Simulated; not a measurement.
Consider the substitution at a C–B bond: `N=C([SiH3])BO` + H₂S → `N=C([SiH3])S` + `BO`.

Program: an electronic-structure code. Geometries: PBE0-D4/def2-TZVP. ΔE: electronic, gas phase. CCSD(T)/CBS is the MP2 limit (def2-TZVPP, def2-QZVPP) plus CCSD(T) − MP2 in def2-TZVPP, frozen cores. This one scheme is used for every species. Functionals use def2-TZVPP. One conformer a species, not always the lowest.

CCSD(T)/CBS gives +25.8 kJ/mol.

(1) Another level gave +20.7 kJ/mol. Which?
A. CAM-B3LYP-D4/def2-TZVPP
B. BLYP/def2-TZVPP
C. PBE0/def2-TZVPP
D. revPBE-D4/def2-TZVPP

Largest T1 diagnostic among the species: 0.014.

Answers

(1) C. PBE0 20.7, revPBE-D4 12.0, CAM-B3LYP-D4 25.6, BLYP 16.0 kJ/mol.

From BLYP to BHLYP (50 % exact exchange), in def2-TZVPP and without D4, ΔE moves by +11.2 kJ/mol. Leaving LDA and LC-ωPBE aside and taking each functional with its dispersion term where it has one, the values, not all of them listed here, spread over 14.8 kJ/mol, from revPBE-D4 to ωB97M-V.

CCSD(T)/CBS has its own doubt, a few kJ/mol and more with outer-core shells, so smaller differences from it don't rank the levels.

Wall times of runs on species here (3 to 11 atoms): revPBE-D4/def2-TZVPP single point (4 runs), 0.15 to 2.2 s each; PBE0-D4/def2-TZVP vibrational analysis (4 runs), 2.9 s to 3 min each. They ran on 2 to 4 threads of AMD EPYC 7B13 or virtual AMD Turin (where recorded). Some hosts were shared, so the times are rough. The program was a development build.
